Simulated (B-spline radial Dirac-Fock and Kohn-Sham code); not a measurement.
**Ionisation of each subshell: Bk⁹⁶⁺**

System: the Bk⁹⁶⁺ ion, 1s1; nuclear rms radius 5.8153 fm (A = 247).

Calculated with a radial B-spline solver, using Dirac-Fock (average of configuration) total-energy differences with a finite nucleus, the Breit interaction including its frequency dependence, and self-energy and vacuum-polarisation corrections. The model has no electron correlation. Energies are counted from the vacuum level.

All terms are in eV, carry their sign (relaxation lowers the binding energy) and add up to the binding energy; ⟨r⟩ is the mean radius of the orbital in the initial state.

```tsv
subshell	−ε (Koopmans)	relaxation	Gaunt	retardation	self-energy	vacuum polarisation	binding energy	⟨r⟩ (bohr)
K (1s)	149719.0	0.00	0.00	0.00	-442.08	119.79	149396.7	0.012
```

For the deepest level, K (1s), the Breit terms make up 0.000 % of the binding energy, QED -0.216 % and orbital relaxation 0.000 %.

Going to the tabulated ground configuration of the next ion removes an electron from K (1s), computed at 149396.7 eV. NIST lists 149398 ± 5 eV as the ionisation energy of this species (theoretical), +1.32 eV from the computed value, within the stated uncertainty.
